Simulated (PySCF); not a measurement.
**Broadened absorption spectrum of C5H8ClFSi**

Compound: C5H8ClFSi.
SMILES: `F[C@@H]1C=CCC[Si@@H]1Cl`

Computed, not measured: TDDFT B3LYP/def2-SVPD, vertical, gas phase, core orbitals frozen in the response (PySCF). Geometry: GFN2-xTB, one conformer, isolated molecule.

Computed states:

```csv
state,E (eV),f
S1,5.91,0.0090
S2,6.25,0.092
S3,6.44,0.0094
S4,6.67,0.055
S5,6.99,0.027
S6,7.08,0.025
S7,7.17,0.0015
S8,7.22,0.038
```

Each state is given a Gaussian of 0.5 eV full width at half maximum, with ε(max) = 2.175×10⁸ f / Δν̃ (Δν̃ the width in cm⁻¹). The width is an assumption, not a result. The curve ends short of the highest state used, and states not computed would add to its high-energy end.

Question: Give the broadened spectrum and its maxima.

Answer: 
E (eV), ε (L mol⁻¹ cm⁻¹) and a bar:
```
     5.16          1 
     5.22          3 
     5.28          6 
     5.35         16 
     5.41         34 
     5.47         65 
     5.54        129 #
     5.60        219 #
     5.66        357 ##
     5.73        601 ###
     5.79        911 #####
     5.86       1429 #######
     5.92       2030 ##########
     5.98       2771 ##############
     6.05       3752 ###################
     6.11       4589 #######################
     6.17       5300 ###########################
     6.24       5837 #############################
     6.30       5997 ##############################
     6.36       5912 ##############################
     6.43       5620 ############################
     6.49       5321 ###########################
     6.56       5018 #########################
     6.62       4828 ########################
```

Maxima: 197 nm (6.31 eV), ε about 6000, made up of S2 (80%) and S4 (12%) (ε in L mol⁻¹ cm⁻¹; maxima over ε = 5, shares over 10%).

Question: Coming from long wavelengths, where does ε first pass 100 L mol⁻¹ cm⁻¹?

Answer: At about 225 nm (5.51 eV), 0.39 eV below S1.

Question: On this curve, what absorbance would a 10⁻³ mol/L sample give at 222 nm over a 1 cm path?

Answer: 222 nm is 5.585 eV, where ε is about 190 L mol⁻¹ cm⁻¹, so A = ε c l ≈ 0.19 (Beer–Lambert, with the gas-phase spectrum and the assumed width).

Question: What would ε be at 6.31 eV, the highest of these maxima, with half the width (0.25 eV)?

Answer: About 8890 L mol⁻¹ cm⁻¹ against 6000, a factor of about 1.5; a lone state at its own centre would give exactly 2.

The TDDFT B3LYP/def2-SVPD run behind this (16 atoms in its input) took 57 s (wall time) on one thread of Arm Neoverse V2, with a peak memory of 0.95 GiB. The host was shared with other jobs, which can slow a run.
